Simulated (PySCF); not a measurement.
## Frontier orbitals and the lowest excitations

Compound: trans-Zr(NCMe)2Cl4, C₄H₆Cl₄N₂Zr (singlet state).
Cartesian coordinates in Å at the PBE0-D3(BJ)/def2-SVP level; atoms count from 1:
```
atom  x, y, z in Å
Zr1   -0.067    0.007    0.002
N2    -0.052    0.060    2.305
C3    -0.009    0.117    3.454
C4     0.050    0.205    4.894
H5     1.100    0.286    5.212
H6    -0.398   -0.692    5.344
H7    -0.497    1.098    5.231
N8    -0.050   -0.070   -2.299
C9    -0.019   -0.129   -3.448
C10    0.035   -0.212   -4.889
H11   -0.706    0.471   -5.329
H12   -0.190   -1.241   -5.204
H13    1.041    0.063   -5.237
Cl14   2.296   -0.297   -0.328
Cl15  -2.424    0.304   -0.355
Cl16   0.232    2.373    0.310
Cl17  -0.369   -2.346    0.394
```

Method: PySCF 2.14.0, density-fitted response routines, TDDFT PBE0/def2-SVPD, vertical, gas phase, core orbitals frozen in the response, def2 core potentials past Kr. Spin–orbit coupling is left out.

Frontier orbitals with the atoms that hold most of them (Löwdin shares over 4%, at most four atoms; ? is withheld):

```csv
orbital,ε (eV),atoms
LUMO+2,-1.27,"Zr1 70%, Cl17 8%, Cl15 8%, Cl14 8%"
LUMO+1,-2.15,"Zr1 45%, N2 12%, Cl15 9%, Cl14 9%"
LUMO,-2.16,"Zr1 45%, N8 12%, Cl16 9%, Cl17 9%"
HOMO,?,?
HOMO-1,-7.84,"Cl17 33%, Cl16 32%, Cl15 16%, Cl14 16%"
HOMO-2,-7.84,"Cl14 33%, Cl15 32%, Cl16 16%, Cl17 16%"
HOMO-3,-7.98,"Cl16 25%, Cl14 24%, Cl17 24%, Cl15 24%"
```

Problem. Give the leading atoms of the HOMO.

Solution. Cl16 (bonded to Zr) 25%; Cl15 (bonded to Zr) 25%; Cl14 (bonded to Zr) 25%; Cl17 (bonded to Zr) 25%.

Problem. What is the HOMO energy, and the HOMO–LUMO gap?

Solution. ε(HOMO) = -7.38 eV; the gap is 5.22 eV (0.1919 hartree).

Within 0.005 eV of a neighbour in this list lie HOMO-2/HOMO-1 and LUMO/LUMO+1.

Problem. The HOMO–LUMO gap is 5.22 eV. Where does the response calculation put the lowest singlet, and from which orbitals?

Solution. S1 is at 3.99 eV (f = 0.0009), 1.23 eV below the gap, made of HOMO→LUMO/LUMO+1 (98%). S1/S2 lie within about 0.01 eV of each other. 

For S1 the Löwdin share of zirconium is at most 1% in HOMO and 45% in LUMO.

Next come S2 at 3.99 eV (f 0.0009), HOMO→LUMO/LUMO+1 (98%); S3 at 4.39 eV (f 0.0000), HOMO-2/HOMO-1→LUMO/LUMO+1 (≥95%); S4 at 4.42 eV (f 0.0000), HOMO-2/HOMO-1→LUMO/LUMO+1 (99%); S5 at 4.44 eV (f 0.0000), HOMO-2/HOMO-1→LUMO/LUMO+1 (98%).

Orbitals of the list HOMO-3 to LUMO+2 that lie within 0.01 eV of each other are written together with a slash and their weights summed (≥ marks a lower bound); for degenerate orbitals outside that list single weights are arbitrary.

Löwdin shares depend on the basis, the more so with diffuse functions.

The run took 2.8 min of wall time (with the writing of density and orbital grids) on an Arm Neoverse V2 with one thread, no GPU (shared host), and the process peaked at 1.6 GiB of memory.
